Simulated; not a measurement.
Values are calculated unless marked as measured or tabulated.
All-electron atom: the radium ion Ra13+ in [Xe] 4f14 5d7 (the NIST ground configuration). Code: a radial shooting solver on a logarithmic mesh with Libxc functionals. Model: Dirac Kohn-Sham, PBE, spin-unpolarised, spherical densities, finite nucleus; open shells fill j = l - 1/2 first; Fermi nuclear charge, rms radius 5.7211 fm.

Unscreened Slater integrals over Kohn-Sham orbitals (eV). Large and small components are both included.

F0(5d5/2,5d5/2): 26.285
F2(5d5/2,5d5/2): 14.081
F4(5d5/2,5d5/2): 9.6566
F0(5d5/2,5d3/2): 26.592
F2(5d5/2,5d3/2): 14.226
G2(5d5/2,5d3/2): 14.192
G4(5d5/2,5d3/2): 9.7334
F0(5d5/2,5p3/2): 27.812
F2(5d5/2,5p3/2): 14.748
G1(5d5/2,5p3/2): 18.509
G3(5d5/2,5p3/2): 11.741
F0(5d5/2,5p1/2): 28.770
G3(5d5/2,5p1/2): 10.948
F0(5d3/2,5d3/2): 26.915
F2(5d3/2,5d3/2): 14.402
F0(5d3/2,5p3/2): 28.198
F2(5d3/2,5p3/2): 15.034
G1(5d3/2,5p3/2): 19.021
G3(5d3/2,5p3/2): 12.073
F0(5d3/2,5p1/2): 29.217
G1(5d3/2,5p1/2): 18.151
F0(5p3/2,5p3/2): 29.739
F2(5p3/2,5p3/2): 16.124
F0(5p3/2,5p1/2): 31.000
G2(5p3/2,5p1/2): 16.081
F0(5p1/2,5p1/2): 32.533

The run behind this took 0.22 s of wall time on one thread (processor not recorded).
